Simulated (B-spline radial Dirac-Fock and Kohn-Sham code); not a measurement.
# Fm 4p1/2: cross section and angular parameters

System: the free fermium atom, 1s2 2s2 2p6 3s2 3p6 3d10 4s2 4p6 4d10 4f14 5s2 5p6 5d10 5f12 6s2 6p6 7s2; threshold 1739.4 eV (orbital energy of the model). The computed values come from a radial atomic solver: Dirac-Hartree-Slater photoionisation with a Latter tail; cross sections with all multipoles, angular parameters from the dipole term and its interference with E2.

```tsv
hν (eV)	σ (kb)	β	γ	δ
1840	14.8	-0.461	-0.663	0.368
2000	14.6	0.142	0.079	0.260
2180	?	?	?	?
2984.4	12.1	1.223	0.906	0.025
3920	9.47	1.480	0.631	-0.007
3930	9.45	1.481	0.628	-0.008
4000	9.27	1.492	0.606	-0.009
4330	8.47	1.536	0.506	-0.012
6000	5.58	1.644	0.165	-0.017
6690	4.79	1.662	0.091	-0.017
8047.8	3.61	1.677	0.024	-0.016
9930	2.53	1.678	0.042	-0.015
10800	2.18	1.674	0.075	-0.014
12300	1.73	1.665	0.156	-0.012
```

Question: Give the values at 2180 eV.

Answer: σ = 14.3 kb, β = 0.524, γ = 0.551, δ = 0.170.
